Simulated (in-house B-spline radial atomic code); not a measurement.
Atomic self-consistent-field run: Th III (Th2+). Level of theory: scalar-relativistic (X2C) LDA exchange-only, spin-polarised, spherical fractional occupations, Fermi nucleus of rms radius 5.7848 fm; calculated with a radial B-spline atomic code at the basis-set limit.

Command:
```bash
python run_scf.py task.json out
```
Settings (nuclear radius in fm, mass in u):
```
Z                90
configuration    [Rn] 5f1 6d1
hamiltonian      x2c
method           lda,
spin_polarised   True
nucleus          fermi
rms_radius       5.7848
atomic_mass      232.03805
speed_of_light   137.035999084
```

Output (hartree, bohr):
```
 radial grid: 80 intervals, B-splines of order 8, outer radius 60 bohr

 iter        energy (Eh)    residual
    1      -26426.246938    1.33e+00
    2      -26429.385859    2.02e-01
    3      -26430.507551    5.01e-02
    4      -26430.598899    1.88e-02
    5      -26430.604694    7.08e-03
    6      -26430.606562    1.86e-03
    7      -26430.606672    5.36e-04
    8      -26430.606683    8.20e-05
    9      -26430.606683    6.39e-06
   10      -26430.606683    2.93e-07

 total energy                    -26430.60668
 kinetic                           32002.9937
 electron-nucleus                 -67894.2791
 Hartree                            9901.8897
 exchange-correlation               -441.2110

 orbital      occ     eigenvalue          <r>       <r^2>       <1/r>       r_max
 1s up      1.000     -4018.8167    0.0131871 0.000250314     135.216    0.007394
 1s down    1.000     -4018.8169    0.0131871 0.000250314     135.216    0.007394
 2s up      1.000      -745.2439    0.0582753  0.00409604     32.2547     0.04978
 2s down    1.000      -745.2434    0.0582752  0.00409604     32.2547     0.04978
 2p up      3.000      -629.0302    0.0540661    0.003599     24.0474     0.04159
 2p down    3.000      -629.0298    0.0540661  0.00359899     24.0475     0.04159
 3s up      1.000      -186.9870      0.15223   0.0266771     11.4161      0.1415
 3s down    1.000      -186.9844     0.152229   0.0266768     11.4162      0.1415
 3p up      3.000      -154.3498     0.155398   0.0281356     9.27626       0.143
 3p down    3.000      -154.3472     0.155397   0.0281353     9.27633       0.143
 3d up      5.000      -122.8899     0.142163   0.0236375     8.42683       0.117
 3d down    5.000      -122.8876     0.142162   0.0236371     8.42689       0.117
 4s up      1.000       -47.1568     0.332027    0.124611      4.7934      0.3158
 4s down    1.000       -47.1545     0.332029    0.124612     4.79331      0.3158
 4p up      3.000       -36.4038     0.355352    0.143593     4.02871       0.335
 4p down    3.000       -36.4017      0.35535     0.14359     4.02868       0.335
 4d up      5.000       -24.6395     0.371071    0.158634      3.5795      0.3397
 4d down    5.000       -24.6372     0.371061    0.158622     3.57953      0.3397
 5s up      1.000       -10.5986     0.698811    0.546207     2.07785      0.6611
 5s down    1.000       -10.5875     0.698503    0.545716     2.07905       0.661
 5p up      3.000        -7.2918     0.783985    0.690307     1.74562      0.7314
 5p down    3.000        -7.2775     0.783474    0.689388       1.747      0.7311
 4f up      7.000       -12.3178     0.370728    0.161483     3.21803      0.2962
 4f down    7.000       -12.3147     0.370693    0.161441     3.21818      0.2962
 5d up      5.000        -3.5988     0.935052    0.994229       1.416      0.8377
 5d down    5.000        -3.5799     0.933819    0.991484     1.41803       0.837
 6s up      1.000        -2.0159      1.55542     2.70253    0.861265       1.424
 6s down    1.000        -1.9840      1.55103     2.68636      0.8639       1.421
 6p up      3.000        -1.2266      1.90257     4.06695    0.680351       1.694
 6p down    3.000        -1.1889      1.89183     4.01895    0.684434       1.689
 5f up      1.000        -0.4728      1.69182     3.58573    0.800567       1.181
 6d up      1.000        -0.4904      2.91976     9.71934    0.431906       2.456

 Slater integrals (Eh)
   F0(5f up,5f up)               0.544235
   F2(5f up,5f up)               0.261026
   F4(5f up,5f up)               0.166676
   F6(5f up,5f up)               0.120972
   F0(5f up,6d up)               0.367441
   F2(5f up,6d up)               0.139216
   F4(5f up,6d up)               0.079531
   G1(5f up,6d up)               0.107829
   G3(5f up,6d up)               0.075097
   G5(5f up,6d up)               0.055035
   F0(6d up,6d up)               0.309066
   F2(6d up,6d up)               0.165345
   F4(6d up,6d up)               0.110451
```


One-electron X2C: radii and densities carry no picture-change correction, so inner-shell <1/r> comes out high (for 1s by about 2 % at Z = 33, 5 % at 54, 10 % at 75, 30 % at 118) and <r> low.

The run behind this needed 0.21 s on one thread (processor not recorded).
